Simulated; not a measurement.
C2H2B, SMILES `[BH-]C#C` (charge -1, multiplicity 3).

Z-matrix (Å, degrees):
```
C
C 1 1.2606
H 2 1.0720 1 150.52
B 1 1.4357 2 174.52 3 136.70
H 4 1.1937 1 141.92 2 131.84
```
Charge -1, spin multiplicity 3.

Task: Give the CASSCF energy (for this triplet, a single configuration, the same as ROHF) and the corrected energy for frozen-core fic-MRCISD+Q@CASSCF(2e,2o)/aug-cc-pVTZ // PBE0-D3(BJ)/def2-TZVPD.

Result: 
| Property | Value |
|---|---|
| CASSCF energy | -101.4706 Ha |
| corrected energy | -101.9073 Ha |
| weight of the reference | 0.873 |
